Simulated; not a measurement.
The curium ion Cm93+, configuration 1s1.75 2s1 3d0.25 (fractional occupations, a model configuration).

Calculated with a radial shooting solver on a logarithmic mesh with Libxc functionals: scalar-relativistic Kohn-Sham, exchange-only LDA, spin-unpolarised, spherical densities, finite nucleus; Fermi nuclear charge, rms radius 5.8153 fm; without spin polarisation the odd electron is poorly described.

Energy parts (eV):
| part | energy |
|---|---|
| total | -294034.22 |
| kinetic | 403042.54 |
| electron-nucleus | -700082.87 |
| Hartree | 4794.11 |
| exchange | -1787.99 |

Orbitals (lengths in bohr, moments of r in powers of bohr; r(90%) holds 90 % of the orbital's charge):
| orbital | occ. | eigenvalue (eV) | <r^4> | <r> | <1/r> | r(90%) |
|---|---|---|---|---|---|---|
| 1s | 1.75 | -142859.0 | 1.521e-07 | 0.01275 | 133.0 | 0.0237 |
| 2s | 1 | -36452.95 | 0.00001753 | 0.05173 | 32.69 | 0.0806 |
| 2p | 0 | -32166.73 | 0.00001548 | 0.04804 | 26.71 | 0.0782 |
| 3s | 0 | -15439.04 | 0.0004347 | 0.1226 | 13.39 | 0.179 |
| 3d | 0.25 | -13519.39 | 0.0002917 | 0.1079 | 10.88 | 0.163 |
| 4d | 0 | -7594.035 | 0.004212 | 0.2172 | 6.107 | 0.315 |
| 4f | 0 | -7477.147 | 0.002332 | 0.1889 | 5.971 | 0.274 |

The highest occupied level is 3d at -13519.4 eV. The configuration is held as typed, so some empty levels lie below it. The density falls to 0.001 e/bohr^3 at r = 0.33 bohr. Summed over all electrons, <r^2> = 0.006927 bohr^2, which gives a Langevin (diamagnetic) susceptibility term of -0.00549 x 10^-6 cm^3/mol.

The run behind this took 0.06 s of wall time on one thread (processor not recorded).
